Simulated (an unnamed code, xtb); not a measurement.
One start, two levels: C5H4S (intended: SMILES C=C1C=C1C=S), torsions set: C2-C4-C5-S6 = -120 deg.

```xyz
10

C      0.7757    -1.7108     0.6899
C     -0.0387    -0.7260     0.3460
C     -1.3306    -0.1344     0.3149
C     -0.2740     0.5334    -0.2702
C      0.2328     1.6928    -0.9957
S      0.1013     3.1860    -0.3488
H      1.8251    -1.6591     0.4330
H      0.3927    -2.5674     1.2277
H     -2.3811    -0.1774     0.5674
H      0.6966     1.5630    -1.9639
```
Charge 0, spin multiplicity 1.

With GFN2-xTB (xtb 6.7.1) the first stationary point (minimum) lies 32.08 kJ/mol below the start; the intended bonds are there; point group Cs.

Problem. What does PBE0-D3(BJ)/def2-TZVP, restricted as run in the unnamed code give from the same start?

Solution. The same connectivity: the first stationary point (minimum) lies 28.34 kJ/mol below the start; the intended bonds are there; point group Cs.
Distances (Å): C1–C2 1.327, C1–H7 1.082, C1–H8 1.082, C2–C3 1.420, C2–C4 1.443, C3–C4 1.326, C3–H9 1.079, C4–C5 1.426, C5–S6 1.621, C5–H10 1.090; angles (°): C2–C1–H7 121.0, C2–C1–H8 120.6, H7–C1–H8 118.3, C1–C2–C3 151.2, C1–C2–C4 153.6, C3–C2–C4 55.2, C2–C3–C4 63.3, C2–C3–H9 149.3, C4–C3–H9 147.4, C2–C4–C3 61.5, C2–C4–C5 150.8, C3–C4–C5 147.7, C4–C5–S6 124.2, C4–C5–H10 115.4 (the first ones only). PBE0-D3(BJ): Another start of this set ends 5.26 kJ/mol lower at this level (same bonds; that end against this one: another conformation or arrangement; Cs). Bonds are judged by distance (1.2 times the sum of covalent radii, 1.32 for bridging hydrogen, 1.5 where pieces are held stiffly; atoms across a flat four-ring of two O, N, S or halogen bridges, and doubly bridged s-block atoms, are not joined).
